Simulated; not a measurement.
Question: These are the eigenvalues of the occupied orbitals of an atom or ion with whole-number occupations (hartree). Calculated with a radial shooting solver on a logarithmic mesh with Libxc functionals: Dirac Kohn-Sham, revPBE, spin-unpolarised, spherical densities, finite nucleus; Fermi nuclear charge, rms radius of each element as measured or else 0.836 A^(1/3) + 0.57 fm.

orbital  eigenvalue
1s1/2     -3716.049
2s1/2     -679.6624
2p1/2     -654.5877
2p3/2     -547.6981
3s1/2     -168.0633
3p1/2     -156.5925
3p3/2     -132.3387
3d3/2     -113.6527
3d5/2     -108.5977
4s1/2     -41.09283
4p1/2     -35.99932
4p3/2     -29.86448
4d3/2     -21.60707
4d5/2     -20.46534
4f5/2      -9.67206
4f7/2      -9.39204
5s1/2      -8.68573
5p1/2      -6.81395
5p3/2      -5.50057
5d3/2      -2.79316
5d5/2      -2.61037
6s1/2      -1.59364
6p1/2      -1.11262
6p3/2      -0.92803

Which element is it, and in what charge state? The configuration may be excited. Open shells, if any, fill j = l - 1/2 first.

Answer: Z = 87, francium, charge +2: Fr2+ in [Hg] 6p5. The list shows which subshells hold electrons but not how many an open one holds; the 1s level, -3716 hartree, gives Z - s = 86.2 by -(Z - s)^2/2, which with screening and relativity narrows Z to a few neighbours, and the depths of the outer levels then fix element, charge and occupations together.

Cost: the calculation behind this took 0.16 s (wall time) on one thread of AMD EPYC 7R43. The host was shared, so the time is rough.
